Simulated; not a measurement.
Species: Fm15+. Configuration: [Hg] 5f5. Calculated with a radial shooting solver on a logarithmic mesh with Libxc functionals: Dirac Kohn-Sham, relativistic LDA (MacDonald-Vosko exchange, VWN5 correlation), spin-unpolarised, spherical densities, finite nucleus; open shells fill j = l - 1/2 first; Fermi nuclear charge, rms radius 5.89 fm (estimated from 0.836 A^(1/3) + 0.57 fm).

Spin-orbit splittings of the eigenvalues, e(l+1/2) - e(l-1/2), with zeta = 2 splitting/(2l+1) and mean radii in bohr:

\begin{tabular}{lrrrrr}
shell & occ. & splitting (eV) & zeta (eV) & <r> j=l-1/2 & <r> j=l+1/2 \\ \hline
2p & 6 & 5745 & 3830 & 0.03974 & 0.05106 \\
3p & 6 & 1355 & 903.1 & 0.1214 & 0.1416 \\
3d & 10 & 262.2 & 104.9 & 0.1214 & 0.1272 \\
4p & 6 & 369.1 & 246.1 & 0.2768 & 0.3153 \\
4d & 10 & 66.06 & 26.42 & 0.3085 & 0.3195 \\
4f & 14 & 18.49 & 5.282 & 0.3015 & 0.3068 \\
5p & 6 & 99.09 & 66.06 & 0.5794 & 0.6547 \\
5d & 10 & 15.57 & 6.227 & 0.7020 & 0.7248 \\
5f & 5 & 3.167 & 0.9048 & 0.8458 & 0.8574 \\
\end{tabular}

Timing: the run behind this needed 0.16 s (wall time) on one thread (processor not recorded).
